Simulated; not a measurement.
Reading a saddle point

A first-order saddle point of Si2H4F2, closed shell, PBE0-D4/def2-TZVP, with one imaginary mode of 511i cm⁻¹:

| atom | x (Å) | y (Å) | z (Å) |
| --- | --- | --- | --- |
| Si1 | -0.6103 | -0.7541 | 0.4730 |
| Si2 | 0.6023 | 1.1757 | -0.0800 |
| H3 | 0.4751 | -0.3930 | -0.8233 |
| F4 | 0.1936 | 1.9769 | -1.4002 |
| F5 | 2.2001 | 1.2035 | -0.0649 |
| H6 | -0.8542 | -0.6660 | 1.9432 |
| H7 | -1.8180 | -0.3760 | -0.2966 |
| H8 | -0.1888 | -2.1671 | 0.2490 |

Computed with an electronic-structure code (basis: def2-TZVPP and def2-QZVPP); correlated methods freeze the cores. Extrapolation: Hartree–Fock as exp(−7.88 √X), correlation as X^−2.97.

Q: Which contacts change along the imaginary mode, and what lies on either side? (Judge from chemistry; the calculation decides.)

A: The calculation gives: The step is Si₂H₄F₂ ([F][SiH]([F])[SiH3]) → SiF₂ + SiH₄, with the molecules in contact on both sides. Shortening one way: Si1–H3; lengthening the same way: Si1–Si2, Si2–H3.
| pair | one side (Å) | saddle (Å) | other side (Å) |
| --- | --- | --- | --- |
| Si1–H3 | 3.27 | 1.73 | 1.49 |
| Si1–Si2 | 2.34 | 2.35 | 3.46 |
| Si2–H3 | 1.48 | 1.74 | 2.66 |

Q: Which side is lower, and how far does the saddle lie above each? (Judge from chemistry; the value comes from the calculation.)

A: The calculation gives: The side with Si1–Si2, Si2–H3 short is lower by 30.30 kcal/mol; the saddle lies 57.98 kcal/mol above it and 27.67 kcal/mol above the other (CCSD(T) at an estimated basis limit (MP2 extrapolated from triple and quadruple zeta, plus CCSD(T) − MP2 in triple zeta); electronic energies).

The T1 diagnostic stays at or below 0.014. The restricted Hartree–Fock reference is unstable towards an unrestricted one at one or more of these structures.

Losses and insertions of silylenes and their heavier kin drive the gas-phase chemistry of silicon and germanium vapour deposition.

Labels in which every atom is bracketed show which atoms are joined, not bond orders.

For scale, one of the runs: CCSD(T)/def2-TZVPP, 202 basis functions, launched by `dft run in.yaml --threads 4 --pin off --events-out ev --progress --plain --max-ram 9574MiB`. Hardware: 4 CPU threads of an Arm Neoverse V2, shared host. Wall time 31 s; peak host memory 2.5 GiB.
